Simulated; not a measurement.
Values are calculated unless marked as measured or tabulated.
Exchange energies: the exact (Fock) value of the Kohn-Sham orbitals and density-functional approximations, in hartree. Species: Ac3+ [Rn]; Sb [Kr] 4d10 5s2 5p3; P [Ne] 3s2 3p3. Code: a radial shooting solver on a logarithmic mesh with Libxc functionals. Model: non-relativistic Kohn-Sham, PBE, spin-polarised, spherical densities, point nucleus. Every spin shell is full or empty, so the densities are truly spherical. Functionals are evaluated on that one density, not self-consistently.

functional,Ac3+,Sb,P
exact,-407.933,-163.751,-22.6052
LDA,-392.93,-155.85,-20.780
B88,-408.00,-163.77,-22.606
PBE,-406.37,-163.04,-22.487
revPBE,-406.69,-163.26,-22.584
RPBE,-406.81,-163.35,-22.619
PW86,-406.01,-163.41,-22.730
WC,-405.32,-162.34,-22.241
SOGGA,-400.68,-160.03,-21.799
B86b,-407.71,-163.73,-22.630
TPSS,-405.91,-163.26,-22.661
Tao-Mo,-404.37,-162.41,-22.587
MVS,-408.03,-163.86,-22.563

Cost: 3 timed runs behind this took 0.16 to 0.36 s of wall time each, on one thread (processor not recorded).
